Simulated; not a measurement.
`BCC(Cl)Cl` → `Cl[C]Cl` + `BC` at 298.15 K and 1 bar (formal loss of a carbene).

Computed with an electronic-structure code on PBE0-D4/def2-TZVP structures; ΔE is electronic, products minus reactants. CCSD(T)/CBS adds triple-zeta CCSD(T) − MP2 to the extrapolated MP2 energy (def2 sets, frozen cores). This one scheme is used for every species. One conformer a species, not always the lowest.

```tsv
species	CCSD(T)/CBS energy (Eh)	H − E (kJ/mol)	S (J/(mol·K))
`BCC(Cl)Cl`	-1023.44253	196.4	338.0
`Cl[C]Cl`	-957.49147	22.6	264.6
`BC`	-65.83255	158.6	247.5
```

H − E and S are ideal-gas, rigid-rotor, harmonic terms from PBE0-D4/def2-TZVP, for one conformer and one mirror image of each species. 1 Eh = 2625.50 kJ/mol, R = 8.31446 J/(mol·K).

Problem. By hand: ΔE, ΔH, ΔS and ΔG.

Solution. ΔE = (-957.49147) + (-65.83255) − (-1023.44253) = 0.11851 Eh = 311.1 kJ/mol. Δ(H − E) = 22.6 + 158.6 − 196.4 = -15.2, so ΔH = 295.9 kJ/mol. ΔS = 264.6 + 247.5 − 338.0 = 174.1 J/(mol·K). ΔG = 295.9 − 298.15 × (174.1)/1000 = 244.0 kJ/mol.

Problem. By hand: the equilibrium constant, and the temperature at which ΔG would vanish if ΔH and ΔS stayed fixed.

Solution. log₁₀ K = −ΔG/(RT ln 10) = -42.7. ΔG = 0 at ΔH/ΔS = 1700 K.

The number of gas molecules changes by +1, which sets the sign of ΔS. A doubt of 5 kJ/mol in ΔE shifts log₁₀ K by 0.9 here. Other conformers and mirror images would add mixing entropy, several J/(mol·K) or more a flexible species. These are equilibria of isolated gas molecules and say nothing of rates. Largest T1 diagnostic: 0.020 (customary marks: 0.02 for closed shells, 0.045 for open ones).

Wall-clock times of runs on species here (3 to 10 atoms): PBE0-D4/def2-TZVP relaxation (3 runs), 6.5 to 34 s each; PBE0-D4/def2-TZVP vibrational analysis (3 runs), 6 s to 2.4 min each. They ran on 2 to 4 threads of Arm Neoverse V1 (where recorded). Some hosts were shared, so the times are rough. The program was a development build.
